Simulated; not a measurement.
The gradient vanishes at this geometry of InHF.

```xyz
3

In     0.0000     0.0000     0.0067
H      0.0000     0.0000     2.0241
F      0.0000     0.0000    -2.0307
```
Charge 0, spin multiplicity 2.

Problem. A frequency calculation with PBE/def2-TZVP with def2 ECPs, unrestricted follows. What does it show?

Solution. Saddle of order 2, 409i, 409i cm⁻¹. Harmonic wavenumbers (cm⁻¹): 409i, 409i, 469, 830. The lowest imaginary mode moves mainly the H atom. Stepping along it and relaxing lowers the energy by 52.0 kJ/mol: the bonds are kept, in a shape that is bent, 114° (that point against this one: H–In 1.81 against 2.02 Å; sorted bond angles differing by up to 66°), and the point group is then Cs (minimum). At the final point <S²> = 0.75. Spin–orbit coupling is left out, which matters for heavy atoms.
